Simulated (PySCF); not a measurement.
# Substituent effects on chemical shifts

Parent skeleton `[CH2:1]=[CH:2][O:3][SiH3:4]`; one hydrogen on atom 4 is replaced by X. Hydrogens on one atom are averaged.

Level of theory: PBE0-D3(BJ)/def2-SVP structure, NMR shieldings at PBE0/pcSseg-1/GIAO, in PySCF 2.14.0 with density-fitted response routines (fast rotation and ring inversion assumed for equivalent nuclei, isolated molecule, relativity neglected, one computed conformer).

References, each an isolated molecule treated in the same way: ¹³C, ²⁹Si, ¹H against TMS; ¹⁷O vs H2O.

Parent (X = H): C1 94.3, C2 158.7, O3 105.5, Si4 -36.8, H(C1) 4.31, H(C2) 6.60, H(Si4) 4.86 ppm. Effects are Δδ = δ(X) − δ(H), positive for deshielding.

**Question.** Give Δδ (ppm) for X = OiPr, COCH3, cBu, CH2CN.

**Answer.** 
```
    X            SMILES    C1    C2     O3    Si4  H(C1)  H(C2)  H(Si4)
 OiPr  C=CO[SiH2]OC(C)C  +1.1  -2.5  +29.5   +3.1  -0.10  -0.16   +0.14
COCH3  C=CO[SiH2]C(C)=O  +7.3  -6.2   +3.8  -14.1  +0.45  -0.16   -0.27
  cBu  C=CO[SiH2]C1CCC1  -0.1  -0.2  +14.0  +19.4  +0.02  -0.03   +0.04
CH2CN    C=CO[SiH2]CC#N  +1.8  -1.4  +10.1  +18.5  +0.11  -0.08   +0.18
```

**Question.** Which position responds most, and to which substituents?

**Answer.** Si4: from -14.1 ppm with COCH3 to +19.4 ppm with cBu.

Experimental scales use liquid or dissolved standards, which lie at an offset from isolated H2O (liquid H2O: subtract about 36 ppm).

Cost: 5 timed runs behind this (PBE0/pcSseg-1 NMR shielding; inputs of 10 to 20 atoms) took 6.1 to 65 s of wall time each (median 52 s), on one thread of various Arm Neoverse and Intel Xeon processors. The hosts were shared, so the times are rough.
